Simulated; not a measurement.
Two members of one family (Oligo(thienothiophene), donor-acceptor), computed with an electronic-structure code in the gas phase. The two geometries come from different levels. Binding counts from free atoms in the multiplicity of their measured ground term, without zero-point energy. A dash marks a value that wasn't run or was left out as unsound. The structures are stationary points that may keep the symmetry of their start.

First: CN(C)c1cc2sc(-c3cc4sc(-c5cc6sc(-c7cc8sc(C#N)cc8s7)cc6s5)cc4s3)cc2s1 (singlet, charge 0, r2SCAN-D4/def2-SVP geometry).

```xyz
51

C    -7.419   -8.945   -0.612
N    -7.309   -7.920   -1.628
C    -7.763   -8.215   -2.970
C    -6.374   -6.940   -1.430
C    -5.605   -6.705   -0.294
C    -4.791   -5.559   -0.463
S    -3.635   -4.736    0.529
C    -3.314   -3.548   -0.739
C    -2.362   -2.500   -0.512
C    -1.631   -2.230    0.644
C    -0.790   -1.111    0.480
S     0.340   -0.272    1.492
C     0.708    0.878    0.203
C     1.666    1.921    0.431
C     2.363    2.215    1.600
C     3.225    3.317    1.429
S     4.339    4.168    2.447
C     4.760    5.274    1.139
C     5.728    6.319    1.341
C     6.225    7.207    0.390
C     7.163    8.097    0.954
S     8.123    9.400    0.341
C     8.831    9.664    1.932
C     9.783   10.686    2.117
N    10.574   11.534    2.263
C     8.337    8.785    2.890
C     7.396    7.902    2.329
S     6.428    6.595    2.934
C     4.058    4.985   -0.029
C     3.199    3.882    0.140
S     2.087    3.025   -0.882
C    -0.023    0.610   -0.952
C    -0.862   -0.510   -0.790
S    -1.995   -1.352   -1.802
C    -4.080   -3.798   -1.874
C    -4.907   -4.927   -1.708
S    -6.059   -5.764   -2.715
H    -6.507   -9.572   -0.539
H    -7.597   -8.484    0.374
H    -8.275   -9.593   -0.844
H    -8.078   -7.288   -3.476
H    -6.985   -8.701   -3.594
H    -8.638   -8.877   -2.919
H    -5.630   -7.329    0.600
H    -1.718   -2.825    1.556
H     2.239    1.648    2.525
H     5.922    7.196   -0.656
H     8.660    8.804    3.932
H     4.169    5.555   -0.952
H     0.058    1.209   -1.862
H    -4.033   -3.177   -2.771
```

```
             level  HOMO (eV)  LUMO (eV)  gap (eV)  vertical IE (eV)  vertical triplet (eV)  binding per atom (eV)
   PBE-D4/def2-SVP      -4.27      -2.98      1.29              5.65                   1.37                   5.47
r2SCAN-D4/def2-SVP      -4.46      -3.06      1.39                 –                      –                   5.24
  PBE0-D4/def2-SVP      -5.03      -2.57      2.45              5.98                   1.64                   5.31
```

Second: C39H18N2S12 (singlet, charge 0, PBE-D4/def2-SVP geometry).

```xyz
71

C    -3.398   -2.682  -17.143
N    -2.857   -1.437  -16.635
C    -2.957   -0.239  -17.444
C    -2.667   -1.332  -15.278
C    -2.776   -2.332  -14.308
C    -2.453   -1.829  -13.020
S    -2.379   -2.517  -11.423
C    -1.885   -0.966  -10.721
C    -1.644   -0.844   -9.307
C    -1.606    0.324   -8.540
C    -1.315    0.050   -7.183
S    -1.138    1.017   -5.746
C    -0.842   -0.425   -4.758
C    -0.603   -0.285   -3.347
C    -0.702    0.865   -2.558
C    -0.385    0.600   -1.205
S    -0.313    1.551    0.251
C     0.155    0.137    1.207
C     0.396    0.256    2.622
C     0.938   -0.705    3.482
C     1.024   -0.229    4.809
S     1.593   -0.890    6.317
C     1.212    0.616    7.170
C     1.484    0.722    8.578
C     2.090   -0.215    9.420
C     2.191    0.261   10.746
S     2.826   -0.376   12.235
C     2.381    1.098   13.108
C     2.660    1.228   14.516
C     2.436    2.340   15.332
C     2.835    2.096   16.668
S     2.830    3.029   18.133
C     3.543    1.680   19.027
C     3.814    1.817   20.408
N     4.036    1.938   21.558
C     3.773    0.562   18.220
C     3.369    0.805   16.889
S     3.368   -0.121   15.415
C     1.770    2.034   12.268
C     1.667    1.560   10.942
S     1.034    2.198    9.449
C     0.665    1.575    6.312
C     0.560    1.094    4.987
S    -0.009    1.752    3.478
C     0.255   -1.013    0.417
C    -0.046   -0.745   -0.938
S    -0.110   -1.696   -2.397
C    -0.877   -1.593   -5.525
C    -1.141   -1.320   -6.887
S    -1.312   -2.283   -8.329
C    -1.797    0.031  -11.695
C    -2.122   -0.462  -12.979
S    -2.203    0.236  -14.581
H    -4.450   -2.861  -16.813
H    -2.782   -3.539  -16.803
H    -3.372   -2.666  -18.249
H    -2.857   -0.509  -18.511
H    -3.921    0.309  -17.305
H    -2.126    0.456  -17.199
H    -3.073   -3.365  -14.523
H    -1.811    1.317   -8.958
H    -1.003    1.841   -2.960
H     1.266   -1.695    3.142
H     2.445   -1.193    9.068
H     2.007    3.280   14.965
H     4.211   -0.367   18.606
H     1.416    3.012   12.618
H     0.368    2.576    6.648
H     0.523   -1.997    0.822
H    -0.726   -2.592   -5.097
H    -1.482    1.059  -11.468
```

Q: Estimate the same table for the second.

A: 
```json
{"level": "PBE-D4/def2-SVP", "HOMO (eV)": "-4.21", "LUMO (eV)": "-3.15", "gap (eV)": "1.06", "vertical IE (eV)": "5.36", "vertical triplet (eV)": "1.21", "binding per atom (eV)": "5.56"}
{"level": "r2SCAN-D4/def2-SVP", "HOMO (eV)": "-4.39", "LUMO (eV)": "-3.25", "gap (eV)": "1.15", "vertical IE (eV)": "–", "vertical triplet (eV)": "–", "binding per atom (eV)": "5.31"}
{"level": "PBE0-D4/def2-SVP", "HOMO (eV)": "-4.95", "LUMO (eV)": "-2.77", "gap (eV)": "2.19", "vertical IE (eV)": "5.76", "vertical triplet (eV)": "1.57", "binding per atom (eV)": "5.39"}
```

Wall-clock times: PBE-D4/def2-SVP single point (7 runs, 51 to 71 atoms), 9 to 20 s each on one NVIDIA H100 GPU, with 2 to 5 threads; r2SCAN-D4/def2-SVP single point (2 runs, 51 to 71 atoms), 12 s each on one NVIDIA H100 GPU, with 2 to 5 threads; PBE0-D4/def2-SVP single point (8 runs, 51 to 71 atoms), 13 to 35 s each on one NVIDIA H100 GPU, with 2 to 5 threads; PBE-D4/def2-SVP relaxation (71 atoms), 39 s on one NVIDIA H100 GPU, with 5 threads; r2SCAN-D4/def2-SVP relaxation (51 atoms), 2.1 min on one NVIDIA H100 GPU, with 2 threads. They ran on one NVIDIA H100 GPU, with 2 to 5 threads of AMD EPYC 7R13. Launch command of the longest: `dft run in.yaml --threads 2 --pin off --events-out ev --progress --plain --max-ram 32768MiB --backend cuda --devices 0, --max-vram 18GiB`. The times give a sense of scale, and aren't a controlled comparison. The hosts and some GPUs were shared, so the times are rough. The program was a development build.
